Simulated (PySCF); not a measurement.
Screening by computed properties: pick the candidate that meets the target.

Species are written as SMILES; each is one conformer at its optimised geometry, gas phase, non-relativistic unless stated. Electronic properties by PySCF.

Dipoles, sizes and rotational constants follow the conformer. The torsions of the flexible species, by atom-mapped SMILES:
- `[CH3:1][P@@H:2](=[O:3])[CH2:4][PH:5][CH:6]1[CH2:7][CH2:8][CH2:9]1`: C1–P2–C4–P5 -56°, P2–C4–P5–C6 -79°, C4–P5–C6–C7 -164°
- `[CH3:1][CH2:2][CH2:3][C@@H:4]([CH3:5])[O:6][CH2:7][CH3:8]`: C1–C2–C3–C4 179°, C2–C3–C4–C5 173°, C3–C4–O6–C7 150°, C4–O6–C7–C8 -82°
- `[CH2:1]=[CH:2][CH2:3][Si@H:4]([SiH3:5])[O:6][SiH3:7]`: C1–C2–C3–Si4 103°, C2–C3–Si4–Si5 53°, C3–Si4–O6–Si7 23°
- `[CH3:1][O:2][CH2:3]/[P:4]=[P:5]/[C:6]([CH3:7])([CH3:8])[CH3:9]`: C1–O2–C3–P4 -179°, O2–C3–P4–P5 -4°, P4–P5–C6–C7 41°
- `[CH3:1][CH:2]([CH3:3])[O:4][C:5]([CH3:6])([CH3:7])[CH3:8]`: C1–C2–O4–C5 120°, C2–O4–C5–C6 -62°
- `[CH3:1]/[CH:2]=[CH:3]/[CH2:4][NH:5][CH3:6]`: C2–C3–C4–N5 112°, C3–C4–N5–C6 68°
- `[CH2:1]=[CH:2][c:3]1[c:4]([F:5])[cH:6][cH:7][cH:8][c:9]1[SH:10]`: C1–C2–C3–C4 -3°, H–S10–C9–C8 0°

Problem. Wanted: HOMO–LUMO gap between 7 eV and 8.5 eV (PBE0/pcSseg-1) and smallest rotational constant above 0.7 GHz (GFN2-xTB), at GFN2-xTB geometries. Which candidate meets both?
A. `C(OC)/P=P/C(C)(C)C`
B. `CCC[C@@H](C)OCC`
C. `CC(C)OC(C)(C)C`
D. `C=CC[Si@H]([SiH3])O[SiH3]`
E. `C[P@@H](=O)CPC1CCC1`
F. `C(NC)/C=C/C`

Solution. C. Computed values:
| species | HOMO–LUMO gap | smallest rotational constant |
| --- | --- | --- |
| C(OC)/P=P/C(C)(C)C | 4.42 eV | 0.551 GHz |
| C(NC)/C=C/C | 6.68 eV | 1.409 GHz |
| C=CC[Si@H]([SiH3])O[SiH3] | 6.84 eV | 0.788 GHz |
| C[P@@H](=O)CPC1CCC1 | 7.43 eV | 0.604 GHz |
| CC(C)OC(C)(C)C | 8.37 eV | 1.199 GHz |
| CCC[C@@H](C)OCC | 8.63 eV | 0.888 GHz |

Problem. Wanted: dipole moment below 1.3 D (PBE0/pcSseg-1) and HOMO energy below -6.55 eV (PBE0/pcSseg-1), at GFN2-xTB geometries. Which candidate meets both?
A. `C[P@@H](=O)CPC1CCC1`
B. `COC/P=P/C(C)(C)C`
C. `C[C@H](CCC)OCC`
D. `C=CC1=C(F)C=CC=C1S`

Solution. C. Computed values:
```csv
species,dipole moment,HOMO energy
C[C@H](CCC)OCC,1.24 D,-7.13 eV
COC/P=P/C(C)(C)C,1.42 D,-6.61 eV
C=CC1=C(F)C=CC=C1S,1.94 D,-6.50 eV
C[P@@H](=O)CPC1CCC1,2.92 D,-6.94 eV
```

Time and hardware: 7 timed runs behind this (PBE0/pcSseg-1 NMR shielding; inputs of 17 to 24 atoms) took 15 s to 3.1 min of wall time each (median 57 s), on one thread of Arm Neoverse V1 (where recorded). Some hosts were shared with other jobs, which can slow a run.
